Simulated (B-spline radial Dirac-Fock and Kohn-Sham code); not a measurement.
Ra⁵⁷⁺: scattering cross sections and density moments

System: radium as Ra⁵⁷⁺, configuration [Ar] 3d10 4s2 4p1.

Model: Dirac-Fock orbitals of the configuration average with a finite nucleus. Program: a radial B-spline solver.

```
Sum of ⟨r⟩                          : 4.074 bohr
Sum of ⟨r²⟩                         : 0.8151 bohr²
Sum of ⟨1/r⟩                        : 603.48 per bohr
Langevin diamagnetic susceptibility : -0.646 × 10⁻⁶ cm³/mol
Lamb shielding (α²/3)Σ⟨1/r⟩         : 10710 ppm
```

Coherent scattering is the Thomson cross section weighted by f₀², without anomalous dispersion; incoherent scattering is Klein-Nishina weighted by S. The Lamb formula is the non-relativistic shielding expression. Electron correlation is left out. A dash stands where the photon energy is too low for the impulse approximation behind that column.

```tsv
hν (keV)	coherent (b)	incoherent (b)	incoherent per electron (b)
1	638.5	–	–
2	636.1	–	–
5	619.8	–	–
20	427.9	3.127	0.101
30	307.6	4.831	0.156
100	61.71	9.830	0.317
500	3.746	8.367	0.270
1000	0.9996	6.363	0.205
```

Incoherent scattering overtakes coherent scattering between 100 and 500 keV.

Values without a named source are computed, but for edge energies of neutral atoms, which are taken from tables.
